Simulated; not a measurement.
Task: Coulomb parameter of the 4d shell of the molybdenum ion Mo2+ in the model configuration [Kr] 4d3 5s1, as a second difference U = [E(n + 0.25) + E(n - 0.25) - 2 E(n)] / (0.25)^2 with all orbitals relaxed. "Bare": the charge of the atom changes with n. "Screened": the 5s shell takes up the change at fixed total charge, which measures U(4d,4d) + U(5s,5s) - 2 U(4d,5s). Method: scalar-relativistic Kohn-Sham, PBE, spin-unpolarised, spherical densities, point nucleus; computed with a radial shooting solver on a logarithmic mesh with Libxc functionals. Estimate both.

Result: U(bare) = 11.807 eV, U(screened by 5s) = 1.515 eV, against the Slater integral F0(4d,4d) = 14.879 eV with frozen orbitals.

Cost: 5 timed runs behind this took 0.11 s of wall time each, on one thread (processor not recorded).
